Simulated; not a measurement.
Ionisation ladder of curium, from Cm LXVII to Cm LXXXVIII. Each ion is in the ground configuration listed by NIST, and IE = E(next ion) - E(this ion). All-electron calculation, Dirac Kohn-Sham, relativistic LDA (MacDonald-Vosko exchange, VWN5 correlation), spin-unpolarised, spherical densities, finite nucleus; open shells fill j = l - 1/2 first; Fermi nuclear charge, rms radius 5.8153 fm. Program: a radial shooting solver on a logarithmic mesh with Libxc functionals.

| species | configuration | E (hartree) | IE, Delta-SCF (eV) | -e(HOMO) (eV) | HOMO | <r> HOMO (bohr) | IE, NIST (eV) | kind | error (eV) |
|---|---|---|---|---|---|---|---|---|---|
| Cm LXVII | [Ar] 3d10 4s2 | -27330.8148 | 5125.8 | 5083.5 | 4s1/2 | 0.268 | 5110 | theory | +15.8 |
| Cm LXVIII | [Ar] 3d10 4s1 | -27142.4452 | 5209.1 | 5167.9 | 4s1/2 | 0.267 | 5200 | theory | +9.1 |
| Cm LXIX | [Ar] 3d10 | -26951.0147 | 8261.8 | 8171.9 | 3d5/2 | 0.129 | 8270 | theory | -8.2 |
| Cm LXX | [Ar] 3d9 | -26647.3990 | 8442.6 | 8351.9 | 3d5/2 | 0.128 | 8440 | theory | +2.6 |
| Cm LXXI | [Ar] 3d8 | -26337.1409 | 8624.8 | 8533.4 | 3d5/2 | 0.127 | 8620 | theory | +4.8 |
| Cm LXXII | [Ar] 3d7 | -26020.1870 | 8808.4 | 8716.3 | 3d5/2 | 0.127 | 8820 | theory | -11.6 |
| Cm LXXIII | [Ar] 3d6 | -25696.4845 | 8993.4 | 8900.7 | 3d5/2 | 0.126 | 9000 | theory | -6.6 |
| Cm LXXIV | [Ar] 3d5 | -25365.9815 | 9179.9 | 9086.4 | 3d5/2 | 0.125 | 9180 | theory | -0.1 |
| Cm LXXV | [Ar] 3d4 | -25028.6268 | 9626.1 | 9528.3 | 3d3/2 | 0.120 | 9630 | theory | -3.9 |
| Cm LXXVI | [Ar] 3d3 | -24674.8744 | 9822.6 | 9724.1 | 3d3/2 | 0.119 | 9820 | theory | +2.6 |
| Cm LXXVII | [Ar] 3d2 | -24313.8993 | 10020.6 | 9921.4 | 3d3/2 | 0.118 | 10020 | theory | +0.6 |
| Cm LXXVIII | [Ar] 3d1 | -23945.6496 | 10219.9 | 10120.0 | 3d3/2 | 0.118 | 10220 | theory | -0.1 |
| Cm LXXIX | [Ar] | -23570.0754 | 10752.1 | 10667.2 | 3p3/2 | 0.138 | 10760 | theory | -7.9 |
| Cm LXXX | [Ne] 3s2 3p5 | -23174.9432 | 10922.3 | 10837.1 | 3p3/2 | 0.137 | 10920 | theory | +2.3 |
| Cm LXXXI | [Ne] 3s2 3p4 | -22773.5577 | 11092.8 | 11007.5 | 3p3/2 | 0.137 | 11100 | theory | -7.2 |
| Cm LXXXII | [Ne] 3s2 3p3 | -22365.9058 | 11263.4 | 11178.1 | 3p3/2 | 0.136 | 11270 | theory | -6.6 |
| Cm LXXXIII | [Ne] 3s2 3p2 | -21951.9820 | 12756.7 | 12659.5 | 3p1/2 | 0.120 | 12740 | theory | +16.7 |
| Cm LXXXIV | [Ne] 3s2 3p1 | -21483.1821 | 12950.8 | 12853.8 | 3p1/2 | 0.120 | 12950 | theory | +0.8 |
| Cm LXXXV | [Ne] 3s2 | -21007.2495 | 13366.8 | 13279.0 | 3s1/2 | 0.129 | 13350 | theory | +16.8 |
| Cm LXXXVI | [Ne] 3s1 | -20516.0270 | 13537.2 | 13453.9 | 3s1/2 | 0.128 | 13550 | theory | -12.8 |
| Cm LXXXVII | [Ne] | -20018.5431 | 27725 | 27497 | 2p3/2 | 0.0524 | 27740 | theory | -15.4 |
| Cm LXXXVIII | [He] 2s2 2p5 | -18999.6836 | 28182 | 27953 | 2p3/2 | 0.0522 | 28180 | theory | +1.5 |

Reference values: NIST Atomic Spectra Database (exp. = measured, semi-emp. = semi-empirical, theory = theoretical value adopted there). The ionisation energy per charge of the ion left behind rises most, in proportion, at Cm LXXXVII ([Ne]), from 157.41 to 318.67 eV. Spin polarisation and multiplet splitting are left out, so open shells lie too high by an amount that depends on their filling.

Beside tabulated values, note that spin-unpolarised runs miss the spin-polarisation part of the exchange energy of open shells.

Run times: 23 timed runs behind this took 0.03 to 0.08 s of wall time each (median 0.07 s), on one thread (processor not recorded).
